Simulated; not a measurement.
Cost and result for the atomization energy of CH3ClGeZn, SMILES `Cl[CH]1[Zn][GeH2]1` (7 atoms, 7 bonds).

Z-matrix (Å, degrees):
```
C
Zn 1 2.020
Ge 1 2.055 2 72.7
Cl 1 1.749 2 143.6 3 -114.8
H 1 1.098 2 100.4 3 105.6
H 3 1.548 1 107.1 2 -94.4
H 3 1.553 1 116.8 2 146.9
```

Charge 0, multiplicity 1. For Zn the d shell is correlated and the shells below it are frozen. Correlated methods include outer-core shells of Ge, which these sets cover unevenly. Scalar relativity is left out up to krypton. The structure was optimised at the PBE0-D4/def2-TZVP level. Program: an electronic-structure code. All runs use 4 threads of a server CPU on a shared host. Times are those of one run each, without the atoms' runs, and a repeat can differ threefold. Electronic energies, without spin–orbit coupling; frozen cores. CCSD(T)/CBS adds CCSD(T) − MP2 in def2-TZVPP to the MP2 limit, and its time is that of the two runs behind it. T1 = 0.019; the RHF reference is unstable towards UHF. With those shells the extrapolation isn't a true limit.

CCSD(T)/CBS is a level of theory with its own doubt, some kJ/mol a heavy atom from the limit and from the frozen cores, so smaller differences don't rank the functionals.

| level | functions | wall time | atomization (kJ/mol) | difference from CCSD(T)/CBS | per bond |
| --- | --- | --- | --- | --- | --- |
| LDA (SPW92)/def2-TZVPP | 227 | 1.6 s | 1998.0 | 335.5 | 47.9 |
| revPBE-D4/def2-TZVPP | 227 | 2.5 s | 1660.7 | -1.8 | -0.3 |
| BLYP-D4/def2-TZVPP | 227 | 2.6 s | 1634.5 | -28.0 | -4.0 |
| PBE-D4/def2-TZVPP (with forces) | 227 | 2.8 s | 1716.3 | 53.8 | 7.7 |
| PBE0-D4/def2-TZVPP | 227 | 3.5 s | 1669.8 | 7.3 | 1.0 |
| r2SCAN-D4/def2-TZVPP (with forces) | 227 | 5.5 s | 1694.1 | 31.6 | 4.5 |
| r2SCANh-D4/def2-TZVPP | 227 | 6 s | 1674.2 | 11.7 | 1.7 |
| CCSD(T)/def2-SVP | 110 | 6 s | 1525.0 | -137.5 | -19.6 |
| B97M-V/def2-TZVPP | 227 | 8 s | 1686.5 | 24.0 | 3.4 |
| B2PLYP/def2-TZVPP | 227 | 15 s | 1618.3 | -44.2 | -6.3 |
| MP2/def2-QZVPP | 406 | 20 s | 1676.3 | 13.8 | 2.0 |
| CCSD(T)/def2-TZVPP | 227 | 2.3 min | 1614.5 | -48.0 | -6.9 |
| CCSD(T)/CBS(def2) | – | 2.6 min | 1662.5 | 0.0 | 0.0 |

From PBE to PBE0 (25 % exact exchange), in def2-TZVPP and without D4, the atomization energy moves by −43.8 kJ/mol: exact exchange takes away binding that semilocal exchange gives to molecules. At CCSD(T), def2-SVP lies −137.5 kJ/mol from the extrapolated value and def2-TZVPP −48.0 kJ/mol: correlation converges slowly with the basis, and small sets miss more of it in the bonded molecule than in its fragments. In def2-TZVPP, CCSD(T) changes the Hartree–Fock value by +575.7 kJ/mol (the triples alone add +54.5 kJ/mol) and MP2 changes it by +608.8 kJ/mol; breaking electron pairs costs correlation energy, which Hartree–Fock lacks.

For some Ge, Se and Sn compounds the MP2-based and the directly extrapolated limit differ by 10 to 25 kJ/mol.
